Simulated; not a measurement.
Species: Db2+. Configuration: [Rn] 5f14 6d2 7s1. Method: scalar-relativistic Kohn-Sham, LB94 model potential, spin-polarised, spherical densities, finite nucleus; open shells are filled with parallel spins first (spin-orbit coupling, left out, can overturn this in heavy ions); Fermi nuclear charge, rms radius 5.96 fm (estimated from 0.836 A^(1/3) + 0.57 fm); computed with a radial shooting solver on a logarithmic mesh with Libxc functionals.

X-ray form factor f0, the Fourier transform of the density (f0(0) = 103):

| sin(theta)/lambda (1/angstrom) | f0 (electrons) |
|---|---|
| 0.05 | 101.947 |
| 0.1 | 99.054 |
| 0.15 | 94.940 |
| 0.2 | 90.229 |
| 0.25 | 85.355 |
| 0.3 | 80.565 |
| 0.4 | 71.712 |
| 0.5 | 64.139 |
| 0.6 | 57.844 |
| 0.8 | 48.256 |
| 1 | 41.375 |
| 1.25 | 35.021 |
| 1.5 | 30.022 |
| 2 | 22.169 |

The run behind this took 2.6 s of wall time on one thread (processor not recorded).
